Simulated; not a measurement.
Reactions of CH$_{5}$GeNO, SMILES `C[O][Ge][NH2]`.

Gas-phase electronic energies from the program, PBE0-D4/def2-TZVP geometries. CBS: MP2 limit from def2 TZ/QZ plus the TZ coupled-cluster correction, frozen cores. This one scheme is used for every species. Functionals use def2-TZVPP. Triplets are unrestricted, without spin–orbit coupling. def2 core potentials past Kr. For Br, Ge, In, Ti outer-core shells are correlated without core-valence functions, which leaves a few kJ/mol of doubt a bond. Scalar relativity is left out up to krypton. Each species was taken in one conformer, which may not be the lowest.

```csv
reaction,CCSD(T)/CBS(def2) (kJ/mol)
`C[O][Ge][NH2]` → `[CH2]` (triplet) + `[NH2][Ge][OH]`,?
`C[O][Ge][NH2]` + H–F → `[NH2][Ge][F]` + CH₃OH,-29
`C[O][Ge][NH2]` + HCl → `C[O][Ge][Cl]` + NH₃,-68
`C[O][Ge][NH2]` + `[NH2][In]([SH])[Br]` → `[NH2][Ge][Br]` + `C[O][In]([NH2])[SH]`,63
`C[O][Ge][NH2]` + `[NH2][Ti]([F])([F])[F]` → `C[O][Ge][F]` + `[NH2][Ti]([NH2])([F])[F]`,32
`C[O][Ge][NH2]` + `O=CF` → `[NH2][Ge][F]` + `COC=O`,?
```

(1) Fill in the missing values. (An estimate is asked.)

Largest T1 diagnostic: 0.024, for `[NH2][Ti]([NH2])([F])[F]`.

Results:

(1) The calculation gave: `C[O][Ge][NH2]` → `[CH2]` (triplet) + `[NH2][Ge][OH]`: +385.0 kJ/mol; `C[O][Ge][NH2]` + `O=CF` → `[NH2][Ge][F]` + `COC=O`: -77.1 kJ/mol.

Wall times of runs on species here (2 to 11 atoms): PBE0-D4/def2-TZVPP single point (17 runs), 0.15 to 8.5 s each; PBE0-D4/def2-TZVP vibrational analysis (17 runs), 1.2 s to 6.7 min each. They ran on 2 to 4 threads of various AMD EPYC and Arm Neoverse processors (where recorded). Some hosts were shared, so the times are rough. The program was a development build.
